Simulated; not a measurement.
`O[SiH2]C[SiH2]F` + H₂S → `O[SiH2]C[SiH2]S` + H–F  (ligand exchange at the Si–F bond)

Computed with an electronic-structure code on PBE0-D4/def2-TZVP structures; ΔE is electronic, products minus reactants. CBS: MP2 limit from def2 TZ/QZ plus the TZ coupled-cluster correction, frozen cores. This one scheme is used for every species. DFT in def2-TZVPP. B3LYP here is the variant with VWN-RPA as its local correlation; programs differ in this. Each species was taken in one conformer, which may not be the lowest.

| level | ΔE (kJ/mol) | difference from CCSD(T)/CBS |
| --- | --- | --- |
| r2SCAN-D4 | 78.1 | 3.3 |
| ωB97X-V | 81.0 | 6.2 |
| PBE | 69.7 | -5.1 |
| r2SCAN | 79.5 | 4.7 |
| B3LYP | 89.0 | 14.2 |
| MP2/def2-TZVPP | 73.0 | -1.8 |
| SCS-MP2/def2-TZVPP | 81.4 | 6.6 |
| HF/def2-QZVPP | 103.3 | 28.5 |
| HF/CBS(def2) | 103.6 | 28.8 |
| MP2/CBS(def2) | 70.0 | -4.8 |
| CCSD(T)/CBS | 74.8 | 0 |

Largest T1 diagnostic among the species: 0.011.

In def2-TZVPP, CCSD(T) changes the Hartree–Fock value by −23.5 kJ/mol (the triples alone add −4.3 kJ/mol) and MP2 changes it by −28.2 kJ/mol. The D4 term adds −8.0 kJ/mol with B3LYP and −4.5 kJ/mol with PBE0; it sums over pairs of atoms, weighted by their polarisabilities, and B3LYP, whose exchange is more repulsive, gets the larger term.

CCSD(T)/CBS has its own doubt, a few kJ/mol and more with outer-core shells, so smaller differences from it don't rank the levels.

Wall-clock times of runs on species here (2 to 13 atoms): PBE0-D4/def2-TZVPP single point (4 runs), 0.15 to 5 s each; r2SCAN-D4/def2-TZVPP single point (4 runs), 0.45 to 7 s each; PBE0-D4/def2-TZVP relaxation (4 runs), 0.6 to 56 s each; CCSD(T)/def2-TZVPP single point (4 runs), 0.25 s to 5.5 min each. They ran on 2 to 4 threads of Arm Neoverse V1 (where recorded). Some hosts were shared, so the times are rough. The program was a development build.
